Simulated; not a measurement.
Values are calculated unless marked as measured or tabulated.
Po+, configuration [Xe] 4f14 5d9 6s2 6p3 7p1 (not the ground configuration). Level of theory: non-relativistic Kohn-Sham, B86b exchange with PBE correlation, spin-unpolarised, spherical densities, point nucleus; relativity is left out, which matters for an element this heavy (a radial shooting solver on a logarithmic mesh with Libxc functionals).

X-ray form factor f0, the Fourier transform of the density (f0(0) = 83):

sin(theta)/lambda (1/angstrom)  f0 (electrons)
0.05                                    81.361
0.1                                     78.076
0.15                                    74.319
0.2                                     70.275
0.25                                    66.296
0.3                                     62.565
0.4                                     55.822
0.5                                     49.908
0.6                                     44.830
0.8                                     36.875
1                                       30.758
1.25                                    24.608
1.5                                     20.032
2                                       14.934

Run time: the run behind this needed 0.14 s on one thread (processor not recorded).
